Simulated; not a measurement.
The numbers below are computed, except where a source is named.
Species: Rh. Configuration: [Kr] 4d7.5 5s1.5 (fractional occupations, a model configuration). Level of theory: scalar-relativistic Kohn-Sham, RPBE, spin-polarised, spherical densities, point nucleus; open shells are filled with parallel spins first (spin-orbit coupling, left out, can overturn this in heavy ions) (a radial shooting solver on a logarithmic mesh with Libxc functionals).

Unscreened Slater integrals over Kohn-Sham orbitals (hartree). They are taken over the spin-up orbitals.

integral      value
F0(5s,5s)   0.28678
F0(5s,4d)   0.35356
G2(5s,4d)  0.063675
F0(5s,4p)   0.36835
G1(5s,4p)  0.020447
F0(4d,4d)   0.59641
F2(4d,4d)   0.29111
F4(4d,4d)   0.18817
F0(4d,4p)   0.68907
F2(4d,4p)   0.33063
G1(4d,4p)   0.41108
G3(4d,4p)   0.24972
F0(4p,4p)   0.83363
F2(4p,4p)   0.43723

Derived for the open shells (J is the average intra-shell exchange parameter used in DFT+U). 4d: Racah B = F2/49 - 5 F4/441 = 0.003808 hartree, C = 35 F4/441 = 0.01493 hartree, C/B = 3.92, F4/F2 = 0.646, J = (F2 + F4)/14 = 0.03423 hartree.

The calculation behind this took 0.22 s on one thread (processor not recorded).
